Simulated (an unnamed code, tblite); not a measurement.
Cost and result up the ladder for InCp* (C10H15In) (26 atoms). The state is a singlet with charge 0. Geometry: PBE-D4/def2-SVP.

```xyz
26

In    1.472   -0.936   -1.729
C    -0.464    2.246   -1.468
C    -0.164    0.982   -0.714
C    -0.955   -0.221   -0.736
C    -2.220   -0.425   -1.519
C    -0.401   -1.136    0.229
C    -0.987   -2.460    0.627
C     0.732   -0.497    0.848
C     1.526   -1.043    2.000
C     0.879    0.812    0.266
C     1.851    1.869    0.705
H    -1.149    2.909   -0.894
H    -0.956    2.044   -2.441
H     0.452    2.836   -1.675
H    -2.417   -1.497   -1.721
H    -2.196    0.098   -2.497
H    -3.106   -0.034   -0.970
H    -0.213   -3.170    0.982
H    -1.722   -2.347    1.456
H    -1.525   -2.947   -0.211
H     1.598   -2.149    1.971
H     1.061   -0.779    2.976
H     2.560   -0.644    2.021
H     2.786    1.432    1.111
H     1.421    2.509    1.508
H     2.135    2.547   -0.125
```

The unnamed code on 2 threads of AMD EPYC 7R13 on a shared host and a share (18 GiB) of an NVIDIA H100 80GB HBM3; xTB runs through tblite. Times are rough, summed over both states, and most runs start from the orbitals of an earlier one. PBE0-D4/def2-TZVP serves as the yardstick here, not as an exact answer. The other state is a doublet.

In the def2 sets In takes a core potential; there is no spin–orbit coupling. The xTB rows come from tblite. HSE06 is defined as in plane-wave codes, on full-range PBE exchange. Single mean-field runs in def2-TZVP are fitted with def2-universal-jkfit. HOMO above LUMO, or a gap near zero within one spin, warns that the state may not be the lowest or that an electron is smeared out.

Raw xTB energies of ions are shifted by several eV.

| level | functions | vertical IE (eV) | difference from PBE0-D4/def2-TZVP (eV) | remarks |
| --- | --- | --- | --- | --- |
| PBE0-D4/def2-TZVP (with forces) | 450 | 7.00 | 0.00 | – |
| GFN2-xTB | 64 | 11.04 | 4.03 | – |
| GFN1-xTB | 79 | 11.85 | 4.84 | – |
| HSE06-D4/def2-TZVP | 450 | 7.00 | -0.01 | – |
| PBE-D4/def2-TZVP (with forces) | 450 | 6.98 | -0.03 | gap within one spin near zero (+1 doublet) |

Problem. Estimate how long each takes.

Solution. PBE-D4/def2-TZVP (with forces) 7.5 s; HSE06-D4/def2-TZVP 8.2 s; PBE0-D4/def2-TZVP (with forces) 11 s. On shared hardware such times vary by a factor of up to 3.

Cost (inputs of 26 atoms): PBE-D4/def2-TZVP single point in the unnamed code (2 runs), 2.6 to 4.9 s each on one NVIDIA H100 GPU, with 2 threads; PBE0-D4/def2-TZVP single point in the unnamed code (2 runs), 2.8 to 8.5 s each on one NVIDIA H100 GPU, with 2 threads. The times give a sense of scale, and aren't a controlled comparison. The machines and some GPUs were shared, and the unnamed code was a development build.
